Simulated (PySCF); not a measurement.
Job file and geometry (Å, from GFN2-xTB) of an NMR shielding run on `[SiH3][Ge@H]1[SiH2][O][GeH2]1`, Ge₂H₈OSi₂, GIAO PBE0/pcSseg-1 NMR shielding, non-relativistic, gas phase in PySCF 2.14.0, density-fitted response routines; density fitting, a coarse starting grid and PySCF grid level 2 are the driver's defaults:

```
$ OMP_NUM_THREADS=1 python probes_run.py task.json out

{"job": {"kind": "nmr", "xc": "PBE0", "basis": "pcSseg-1"}, "charge": 0, "multiplicity": 1}
Si     2.565621     0.257985     0.399319
Ge     0.423417    -0.677373    -0.071608
Si    -1.849654    -1.228556     0.618294
O     -2.440727     0.099966    -0.002733
Ge    -1.047371     1.186944    -0.817706
H      3.107080     0.994095    -0.746057
H      2.475750     1.172350     1.542159
H      3.505492    -0.813073     0.743247
H      0.655739    -1.255852    -1.502176
H     -2.283213    -2.442203    -0.065029
H     -1.926400    -1.273958     2.075906
H     -1.808367     1.482912    -2.132492
H     -1.381755     2.497249    -0.058851
```

Q: Write the output of this run.

A: 
```
coarse grid: 52616 points
cycle   1  E = -4811.5203310703  dE = -1.044e+00  |g| = 1.451e+00  |ddm| = 3.577e+00
cycle   2  E = -4810.4434079933  dE =  1.077e+00  |g| = 2.587e+00  |ddm| = 3.106e+00
cycle   3  E = -4811.6630733425  dE = -1.220e+00  |g| = 6.238e-01  |ddm| = 2.865e+00
cycle   4  E = -4811.7349902089  dE = -7.192e-02  |g| = 1.275e-01  |ddm| = 5.779e-01
cycle   5  E = -4811.7365752903  dE = -1.585e-03  |g| = 3.122e-02  |ddm| = 1.206e-01
cycle   6  E = -4811.7367955104  dE = -2.202e-04  |g| = 8.160e-03  |ddm| = 5.016e-02
cycle   7  E = -4811.7368146150  dE = -1.910e-05  |g| = 2.025e-03  |ddm| = 1.418e-02
cycle   8  E = -4811.7368153902  dE = -7.752e-07  |g| = 6.549e-04  |ddm| = 2.457e-03
final grid: 104112 points
cycle   9  E = -4811.7368467413  dE =  4.765e-09  |g| = 8.977e-04  |ddm| = 1.828e-03
cycle  10  E = -4811.7368466132  dE =  1.282e-07  |g| = 1.305e-03  |ddm| = 1.523e-03
cycle  11  E = -4811.7368468327  dE = -2.195e-07  |g| = 1.657e-04  |ddm| = 9.692e-04
cycle  12  E = -4811.7368468377  dE = -4.993e-09  |g| = 1.084e-05  |ddm| = 1.417e-04
cycle  13  E = -4811.7368468377  dE = -2.910e-11  |g| = 3.358e-06  |ddm| = 1.949e-05
converged SCF energy = -4811.7368468377

GIAO shielding tensors (ppm)
atom      isotropic    diamagn.    paramagn.     s11        s22        s33       span
  0 Si     445.921     879.156    -433.235    418.829    445.913    473.022     54.194
  1 Ge    1625.768    2762.517   -1136.749   1312.804   1710.395   1854.106    541.301
  2 Si     350.868     878.738    -527.871    259.900    327.629    465.074    205.174
  3 O      260.844     399.423    -138.579    163.468    236.147    382.917    219.448
  4 Ge    1271.719    2756.568   -1484.849   1022.671   1219.146   1573.341    550.670
  5 H       27.967      28.033      -0.067     23.953     26.016     33.931      9.979
  6 H       27.512      28.134      -0.621     23.632     25.684     33.221      9.589
  7 H       27.748      27.870      -0.123     23.868     25.131     34.244     10.377
  8 H       26.484      31.077      -4.593     21.037     22.758     35.656     14.619
  9 H       25.386      28.183      -2.798     21.517     23.425     31.215      9.698
 10 H       25.383      28.260      -2.876     21.552     23.580     31.017      9.464
 11 H       24.807      28.187      -3.380     18.557     21.061     34.803     16.247
 12 H       25.037      28.680      -3.643     19.190     21.239     34.683     15.493
```

Relativistic effects, spin–orbit coupling among them, are left out; they matter for Ge and for the light atoms bonded to it.

Size and cost of the density-fitted run: 187 basis functions, 57 s wall time on 1 thread of an Arm Neoverse N1, shared host; peak memory 0.79 GiB.
